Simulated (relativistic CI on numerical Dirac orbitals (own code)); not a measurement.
# Level scheme of At3+

These numbers are calculated, not measured: Dirac-Coulomb-Breit CI, orbitals from a KLI potential per configuration, model QED, valence Slater integrals scaled by 0.85, P86 correlation estimate, and configurations built on the next ion tied to the tabulated ionisation energy (semi-empirical) (own radial code, finite nucleus).

Configurations in the expansion (outside the closed core [Xe] 4f14 5d10): 6s2.6p2, 6s2.6p.6d, 6s2.6p.7s, 6s2.6p.7p, 6s2.6p.7d, 6s2.6p.8s, 6s2.6p.6f, 6s2.6p.7f, 6s.6p3, 6p4, 6s2.6d2, 6s.6p2.6d, 6s2.5f2, 6s2.6p.5f, 6s.6p2.6f, 6s2.6f2, 6s2.6p.8p, 6s2.5f.6d, 6s2.5g2, 6p2.6d2, 6s2.6p.8d, 6s2.6p.5g, 6s.6p2.7s, 6s2.6p.8f. Levels of other configurations are missing.

The lowest level is 6s2.6p2 3P_0, with 78 % of that term; Hund's rules for 6s2.6p2 give 3P with J = 0, in agreement.

```tsv
No.	Configuration	Term	J	E (eV)	%	Next component (%)	jj configuration (%)
1	6s2.6p2	3P	0	0.0000	78	21 1S	6p1/2^2 (97)
2	6s2.6p2	3P	1	3.2908	99	1 6s.6p2.6d 3P	6p1/2 6p3/2 (99)
3	6s2.6p2	1D	2	3.8987	54	45 3P	6p1/2 6p3/2 (97)
4	6s2.6p2	3P	2	7.7154	54	44 1D	6p3/2^2 (96)
5	6s2.6p2	1S	0	9.2660	76	21 3P	6p3/2^2 (96)
6	6s.6p3‡	5S°	2	14.0895	65	23 3P°	6s 6p3/2 (73)
7	6s.6p3‡	3D°	1	16.1264	45	20 6s2.6p.6d 3D°	6s 6p3/2 (53)
8	6s.6p3‡	3D°	2	16.9156	31	22 6s2.6p.6d 3D°	6s 6p1/2 6p3/2^2 (54)
9	6s2.6p.6d	3F°	2	17.0866	65	26 1D°	6p1/2 6d3/2 (94)
10	6s2.6p.6d	3F°	3	17.7377	32	31 6s.6p3 3D°	6p1/2 6d5/2 (63)
11	6s2.6p.7s	3P°	0	18.0223	97	3 6s.6p3 3P°	6p1/2 7s (97)
12	6s2.6p.7s	3P°	1	18.1160	67	29 1P°	6p1/2 7s (97)
13	6s.6p3‡	3D°	3	19.3166	50	42 6s2.6p.6d 3F°	6s 6p1/2 6p3/2^2 (50)
14	6s.6p3‡	3D°	2	19.3397	36	21 6s2.6p.6d 3P°	6p1/2 6d5/2 (41)
15	6s2.6p.6d	3D°	1	19.4009	38	19 1P°	6p1/2 6d3/2 (63)
16	6s.6p3‡	3P°	0	19.8899	76	21 6s2.6p.6d 3P°	6s 6p1/2 6p3/2^2 (76)
17	6s.6p3‡	3P°	1	20.4056	38	30 6s2.6p.6d 3P°	6s 6p1/2 6p3/2^2 (53)
18	6s2.6p.6d	3D°	2	21.0081	27	23 6s.6p3 1D°	6p3/2 6d3/2 (29)
19	6s2.6p.7p	3D	1	21.4140	71	25 1P	6p1/2 7p1/2 (99)
20	6s2.6p.6d	3P°	2	21.6663	33	25 1D°	6p3/2 6d5/2 (67)
21	6s2.6p.6d	3F°	4	21.8028	100		6p3/2 6d5/2 (100)
22	6s2.6p.7p	3P	0	21.9979	74	24 1S	6p1/2 7p1/2 (98)
23	6s2.6p.6d	1P°	1	22.1552	26	20 6s.6p3 1P°	6p3/2 6d5/2 (33)
24	6s2.6p.5f	3G	3	22.1846	67	25 1F	6p1/2 5f5/2 (97)
25	6s2.6p.5f	3D	3	22.4609	42	36 3F	6p1/2 5f7/2 (96)
26	6s2.6p.7s	3P°	2	22.4848	96	2 6s2.6p.6d 3P°	6p3/2 7s (96)
27	6s2.6p.7p	3D	2	22.6371	34	23 6s2.6p.5f 3F	6p1/2 7p3/2 (57)
28	6s2.6p.5f	3G	4	22.6372	48	30 3F	6p1/2 5f7/2 (96)
29	6s2.6p.7p	3P	1	22.6608	50	26 3S	6p1/2 7p3/2 (99)
30	6s2.6p.7s	1P°	1	22.7598	41	28 6s.6p3 3S°	6p3/2 7s (54)
31	6s2.6p.6d	3D°	3	22.8161	33	30 1F°	6p3/2 6d3/2 (74)
32	6s2.6p.5f	3F	2	22.9160	34	23 6s2.6p.7p 3D	6p1/2 5f5/2 (54)
33	6s2.6p.6d	3P°	0	23.2271	79	21 6s.6p3 3P°	6p3/2 6d3/2 (79)
34	6s2.6p.6d	3P°	1	23.3187	41	24 3D°	6p3/2 6d3/2 (65)
35	6s2.6p.6d	3D°	2	23.5359	34	21 6s.6p3 1D°	6p3/2 6d3/2 (53)
36	6s2.6p.6d	1F°	3	24.1325	51	38 3D°	6p3/2 6d5/2 (78)
37	6s2.6p.6d	1P°	1	24.6502	37	19 6s.6p3 3S°	6p3/2 6d5/2 (54)
38	6s.6p3‡	1D°	2	25.9608	44	26 3P°	6s 6p3/2^3 (55)
39	6s2.6p.7p	3P	1	26.0516	47	25 1P	6p3/2 7p1/2 (92)
40	6s2.6p.7p	3D	2	26.1750	41	31 3P	6p3/2 7p1/2 (93)
41	6s2.6p.5f	1F	3	26.2942	50	26 3G	6p3/2 5f5/2 (72)
42	6s2.6p.5f	3F	4	26.4468	61	37 3G	6p3/2 5f7/2 (65)
43	6s2.6p.5f	3G	5	26.4692	97	2 6s.6p2.6d 3G	6p3/2 5f7/2 (97)
44	6s2.6p.5f	3D	3	26.7022	42	36 3F	6p3/2 5f7/2 (61)
45	6s2.6p.5f	3D	2	26.9469	57	33 3F	6p3/2 5f5/2 (91)
46	6s2.6p.7p	3D	3	27.0384	86	8 6s2.6p.5f 3D	6p3/2 7p3/2 (86)
47	6s2.6p.7p	3S	1	27.0532	56	34 1P	6p3/2 7p3/2 (89)
48	6s2.6p.5f	3D	1	27.2357	95	2 6s.6p2.6d 3D	6p3/2 5f5/2 (95)
49	6s2.6p.7p	3P	2	27.3438	51	46 1D	6p3/2 7p3/2 (95)
50	6s2.6p.7d	3F°	2	27.4194	76	17 1D°	6p1/2 7d3/2 (97)
51	6s2.6p.8s	3P°	0	27.4227	100		6p1/2 8s (100)
52	6s2.6p.8s	3P°	1	27.4639	57	28 1P°	6p1/2 8s (86)
53	6s2.6p.5f	1G	4	27.4653	71	13 3G	6p3/2 5f5/2 (59)
54	6s2.6p.7d	3D°	1	27.5843	21	20 6s.6p3 1P°	6p1/2 7d3/2 (48)
55	6s2.6p.5f	1D	2	27.7141	65	20 3D	6p3/2 5f7/2 (88)
56	6s2.6p.7d	3P°	2	27.7608	47	34 3D°	6p1/2 7d5/2 (98)
57	6s2.6p.7d	3F°	3	27.8106	49	26 1F°	6p1/2 7d5/2 (97)
58	6s2.6p.7p	1S	0	27.9709	69	23 3P	6p3/2 7p3/2 (92)
59	6s2.6p.7d	3D°	1	27.9774	31	30 6s.6p3 1P°	6p1/2 7d3/2 (43)
60	6s.6p2.6d‡	5F	1	28.4172	68	18 3D	6s 6p1/2^2 6d3/2 (76)
61	6s.6p2.6d‡	5F	2	28.6110	45	20 5D	6s 6p1/2^2 6d3/2 (64)
62	6s2.6p.8p	3D	1	28.9458	67	24 1P	6p1/2 8p1/2 (95)
63	6s2.6p.6f	3G	3	28.9791	72	19 1F	6p1/2 6f5/2 (100)
64	6s2.6p.6f	3D	3	29.0431	45	28 3F	6p1/2 6f7/2 (88)
65	6s2.6p.6f	3G	4	29.2038	42	27 3F	6p1/2 6f7/2 (94)
66	6s2.6p.8p	3P	0	29.2271	68	24 1S	6p1/2 8p1/2 (91)
67	6s2.6p.6f	3F	2	29.2414	45	23 1D	6p1/2 6f5/2 (87)
68	6s2.6p.8p	3P	1	29.2965	31	25 6s.6p2.7s 5P	6p1/2 8p3/2 (61)
69	6s.6p2.6d‡	5F	3	29.3577	32	30 5D	6s 6p1/2^2 6d5/2 (60)
70	6s2.6p.8p	3D	2	29.5226	45	26 1D	6p1/2 8p3/2 (85)
```

Energies count from the lowest computed level; ° marks odd parity. Filled j subshells are mostly left out of the jj labels. ‡ marks configurations that were not tied to measured data.

The mean weight of the leading LS term, summed over parents, in these 70 levels is 56 %, and that of the leading jj configuration (from the same eigenvectors) 78 %, so jj coupling describes them better and the LS labels are nominal.

Configurations that consist of the next ion and one excited electron were tied to the tabulated ionisation energy; Rydberg ones are usually within 1,000 to 3,000 cm⁻¹ and the lowest ones within about 6,000 (9,000 in d shells), while levels on excited terms of the next ion carry the error of that term, and the other configurations can be misplaced by 10,000 cm⁻¹ or more. Rates follow the energies as ν³ (E1, M1) or ν⁵ (E2), so rates, branching and lifetimes can be off by large factors. The fine structure of a lone outer electron comes out too small, for d and f at times inverted, and misplaced configurations move strength between like terms.

LS names give the leading component of a level, which can be under half, so a name can repeat, a term be missing and a line seem to break the LS rules.

The run behind this needed 5.8 s on one thread (processor not recorded).
